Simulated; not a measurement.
Born–Oppenheimer molecular dynamics of BH7N2O (11 atoms, charge 0, multiplicity 1). It starts at the highest image of a converged band. Of that band: Beside the main top the profile has a ripple of under 15 meV (maxima at images 2, 4), which may be a very shallow well or noise. Neighbouring images differ by up to 1.6 eV, so the band resolves the path poorly. A vibrational analysis at the climbing image gives 2 clearly imaginary modes (1372i, 136i cm⁻¹): a point of higher order, so a lower path passes nearby.

These are results of an electronic-structure code, RKS r2SCAN-D4/def2-SVP, not measurements.

```
ensemble                      : NVE (velocity Verlet)
time step                     : 0.5 fs
steps asked                   : 181
starting velocities drawn for : 300 K
seed                          : 2976
```

First frame:

```xyz
11
Properties=species:S:1:pos:R:3
B -0.098 0.305 0.069
H -0.382 -0.226 1.428
O 1.206 -0.130 -0.204
H 1.245 -0.564 -1.063
N -1.183 0.021 -0.868
H -1.336 -0.970 -1.048
H -2.087 0.430 -0.646
N -0.128 1.790 0.647
H -0.839 2.429 0.294
H 0.794 2.223 0.665
H -0.340 0.848 1.494
```

Q: How far do the bonds stretch over the last three quarters of this one trajectory? (Pairs bonded in most of those frames.)

A: 
| bond | mean (Å) | spread (Å) | shortest | longest |
| --- | --- | --- | --- | --- |
| B1–O3 | 1.391 | 0.030 | 1.33 | 1.44 |
| B1–N5 | 1.435 | 0.026 | 1.39 | 1.48 |
| B1–N8 | 1.427 | 0.036 | 1.37 | 1.51 |
| H2–H11 | 0.760 | 0.020 | 0.73 | 0.79 |
| O3–H4 | 0.968 | 0.020 | 0.93 | 1.00 |
| N5–H6 | 1.016 | 0.014 | 0.99 | 1.05 |
| N5–H7 | 1.016 | 0.025 | 0.97 | 1.06 |
| N8–H9 | 1.012 | 0.007 | 1.00 | 1.03 |
| N8–H10 | 1.014 | 0.007 | 1.00 | 1.03 |

Mean temperature of the second half: 1553 K. The conserved energy stayed within 0.2 meV per atom of its start (net change 0.053 meV per atom), so the integration is sound. The kinetic energy rose, since the run started high on the potential surface and went downhill. It ends in pieces (BH5N2O + H2), so much of that is their flight and rotation, not heat. A run of 0.09 ps of so small a system gives no equilibrium averages. The orbitals stay closed-shell, which can raise the energy where a bond breaks towards radicals; this wasn't checked here.

Time of the run: 6.1 min on 2 threads of Arm Neoverse V2, with other jobs on the host, peak memory 0.15 GiB.
